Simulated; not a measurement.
Compare A (`OC[SiH2][SeH]`) with its isomer B (`C[SiH](O)[SeH]`).

Gas-phase electronic energies from the program, PBE0-D4/def2-TZVP geometries. CCSD(T)/CBS adds triple-zeta CCSD(T) − MP2 to the extrapolated MP2 energy (def2 sets, frozen cores). Functionals use def2-TZVPP. For Se outer-core shells are correlated without core-valence functions, which leaves a few kJ/mol of doubt a bond. Scalar relativity is left out up to krypton. Each species was taken in one conformer, which may not be the lowest.

Which isomer does CCSD(T)/CBS put lower? Give the gap. (Estimate.)

The program gave: B, by 224.2 kJ/mol.

Give E(B) − E(A) in kJ/mol with HF/def2-TZVPP, B2PLYP, CCSD(T)/def2-SVP, MP2/def2-TZVPP, r2SCAN-D4, PBE0-D4, CCSD(T)/def2-TZVPP. (Best estimate.)

The program gave: HF/def2-TZVPP -221.4, B2PLYP -223.2, CCSD(T)/def2-SVP -197.7, MP2/def2-TZVPP -231.8, r2SCAN-D4 -225.5, PBE0-D4 -215.8, CCSD(T)/def2-TZVPP -221.5. None reverses the order clearly.

Does the order hold for the free energy at 298.15 K (harmonic terms from PBE0-D4)? (An estimate is asked.)

The calculation gave: Yes: G(B) − G(A) = -218.9 kJ/mol, for one conformer each.

Largest T1 diagnostic: 0.010.

At CCSD(T), def2-SVP lies +26.6 kJ/mol from the extrapolated value and def2-TZVPP +2.8 kJ/mol. From BLYP to BHLYP (50 % exact exchange), in def2-TZVPP and without D4, E(B) − E(A) moves by −10.5 kJ/mol.

Wall times of runs on species here (10 atoms): PBE0-D4/def2-TZVPP single point (2 runs), 1.6 to 3.1 s each; CCSD(T)/def2-SVP single point (2 runs), 2.9 to 9.5 s each; PBE0-D4/def2-TZVP relaxation (2 runs), 14 to 41 s each; PBE0-D4/def2-TZVP vibrational analysis (2 runs), 77 s to 4.2 min each. They ran on 4 threads of Arm Neoverse V1 or Intel Xeon 6975P-C (where recorded). Some hosts were shared, and the program was a development build.
